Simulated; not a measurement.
Results of a calculation; reference values are marked as such.
The dubnium ion Db2+, configuration [Rn] 5f14 6d2 7s1.

Level of theory: non-relativistic Kohn-Sham, PBEsol, spin-unpolarised, spherical densities, point nucleus; relativity is left out, which matters for an element this heavy (a radial shooting solver on a logarithmic mesh with Libxc functionals).

Energy parts (hartree):
| part | energy |
|---|---|
| total | -35123.6434 |
| kinetic | 35116.9586 |
| electron-nucleus | -83280.2477 |
| Hartree | 13574.4402 |
| exchange-correlation | -534.7945 |

Orbitals (lengths in bohr, moments of r in powers of bohr; <r^-3> diverges for s and p1/2; r(90%) holds 90 % of the orbital's charge):
orbital  occ.  eigenvalue (hartree)  r(90%)  <r^-3>      <r^2>      <r>
1s          2             -4857.310  0.0256       -  0.0002766  0.01439
2s          2             -865.8120  0.0917       -   0.004204  0.05993
2p          6             -841.4913  0.0812   42510   0.003076  0.05045
3s          2             -228.2357   0.215       -    0.02483   0.1477
3p          6             -215.9659   0.207    9899    0.02250   0.1396
3d         10             -193.0101   0.185    1829    0.01681   0.1203
4s          2             -62.06002   0.437       -     0.1066   0.3080
4p          6             -56.12603   0.438    2727     0.1055   0.3054
4d         10             -44.98335   0.436   471.0     0.1013   0.2974
4f         14             -29.32975   0.421   130.2    0.08845   0.2770
5s          2             -14.46133   0.862       -     0.4203   0.6137
5p          6             -11.96533   0.895   725.6     0.4479   0.6321
5d         10              -7.48307   0.982   109.0     0.5234   0.6796
6s          2              -2.55825    1.93       -      2.062    1.360
5f         14              -1.98930    1.30   19.67     0.8441   0.8459
6p          6              -1.82903    2.16   115.0      2.541    1.506
6d          2              -0.76909    3.10   9.582      4.886    2.064
7s          1              -0.61122    4.68       -      12.07    3.295

The highest occupied level is 7s at -16.632 eV. The electron density at the nucleus is 8.389e+05 e/bohr^3. For comparison, the ionisation energy in NIST's Atomic Spectra Database is 23 eV (theoretical). In exact Kohn-Sham theory the highest level is minus the ionisation energy, but local and semilocal functionals leave it too shallow, through self-interaction and a potential that decays too fast; potentials with the right tail come closer. Virial ratio -V/T = 2.00019. The density falls to 0.001 e/bohr^3 at r = 4.34 bohr.

Beside tabulated values, note that spin-unpolarised runs miss the spin-polarisation part of the exchange energy of open shells.

Time and hardware: the calculation behind this took 0.21 s on one thread (processor not recorded).
